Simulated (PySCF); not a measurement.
The complex [Cu(NCH)6]2+ (charge +2) contains Cu(II), shell d9. The structure is a model geometry with rigid ligands and bond lengths from ionic radii and bond length changed to 1.05 of its base value, not a minimum; coordination octahedral, point group Oh, metal–donor distances 2.26 Å.

```
19

Cu    0.0000    0.0000    0.0000
N     0.0000    0.0000    2.2575
C     0.0000    0.0000    3.4075
H     0.0000    0.0000    4.4875
N     0.0000    0.0000   -2.2575
C     0.0000    0.0000   -3.4075
H     0.0000    0.0000   -4.4875
N     2.2575    0.0000    0.0000
C     3.4075    0.0000    0.0000
H     4.4875    0.0000    0.0000
N    -2.2575    0.0000    0.0000
C    -3.4075    0.0000    0.0000
H    -4.4875    0.0000    0.0000
N     0.0000    2.2575    0.0000
C     0.0000    3.4075    0.0000
H     0.0000    4.4875    0.0000
N     0.0000   -2.2575    0.0000
C     0.0000   -3.4075    0.0000
H     0.0000   -4.4875    0.0000
```

Method (PySCF 2.14, density fitting): CASSCF(9,5) with orbitals averaged over all microstates of the shell, strongly contracted NEVPT2 on the averaged canonical orbitals; basis x2c-TZVPall on the metal, x2c-SVPall elsewhere; spin-free X2C; gas phase; spin-orbit coupling by state interaction with the mean-field operator over all roots.

Problem. Which term lies lowest, and with what spin?

Solution. 2Eg (S = 1/2, orbital degeneracy 2), with 6.0 electrons in the lower (t2g-type) set and 3.0 in the upper (eg-type) set, by NEVPT2.

Problem. List the excited states of the same spin.

Solution. By NEVPT2: 2T2g at 5588 cm⁻¹. All are electric-dipole forbidden at this geometry.

Problem. Give the fitted ligand-field and repulsion parameters.

Solution. At NEVPT2 level: orbital energies 0, 0, 0, 5588, 5588 cm⁻¹; 10Dq = 5588 cm⁻¹; ζ = 811 cm⁻¹ (free ion 818).

Problem. What magnetic behaviour follows?

Solution. The ground state is orbitally degenerate (an E term, whose orbital moment is quenched to first order), so no simple spin Hamiltonian is given. The lowest spin-orbit level is 4-fold; the next lies at 4946.1 cm⁻¹. μeff is 2.26 μB at 300 K and 2.17 μB at 10 K; the spin-only value is 1.73 μB.

The ground state is orbitally degenerate in this regular structure, which would distort (Jahn–Teller), so its moment is that of the undistorted model. NEVPT2 lifts 2T2g from 4051 to 5588 cm⁻¹; on the d shell alone it tends to overshoot states that fill the eg-type orbitals.

The job took 28 s on one thread of Arm Neoverse V2 (shared host), with 246 basis functions and a peak of 0.67 GiB, launched as `OMP_NUM_THREADS=1 python lf_run.py task.json out`.
